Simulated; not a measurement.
Results of a calculation; reference values are marked as such.
Q: The mean radii <r> (bohr) of the occupied orbitals of an atom or ion are listed with their occupations. Code: a radial shooting solver on a logarithmic mesh with Libxc functionals. Model: Dirac Kohn-Sham, BLYP, spin-unpolarised, spherical densities, finite nucleus; Fermi nuclear charge, rms radius of each element as measured or else 0.836 A^(1/3) + 0.57 fm.

orbital  occ.      <r>
1s1/2       2  0.01457
2s1/2       2  0.06046
2p1/2       2  0.04921
2p3/2       4  0.05889
3s1/2       2   0.1572
3p1/2       2   0.1480
3p3/2       4   0.1655
3d3/2       4   0.1431
3d5/2       6   0.1484
4s1/2       2   0.3438
4p1/2       2   0.3429
4p3/2       4   0.3786
4d3/2       4   0.3778
4d5/2       6   0.3888
4f5/2       6   0.3849
4f7/2       8   0.3905
5s1/2       2   0.7318
5p1/2       2   0.7669
5p3/2       4   0.8474
5d3/2       4   0.9713
5d5/2       6    1.001
6s1/2       1    1.605
6p1/2       2    1.775
6p3/2       2    1.957
7s1/2       1    3.265

Name the element and its charge. Open shells, if any, fill j = l - 1/2 first.

A: Z = 88, radium, charge +4: Ra4+ in [Xe] 4f14 5d10 6s1 6p4 7s1. The 1s radius gives Z: for a bare nucleus <r> = (2 gamma + 1)/(2Z) with gamma = sqrt(1 - (Z/c)^2), 0.01439 bohr for Z = 88, and screening makes it slightly larger (0.01457 here). The occupations add up to 84, and the charge is Z minus that.

Timing: the calculation behind this took 0.16 s of wall time on one thread (processor not recorded).
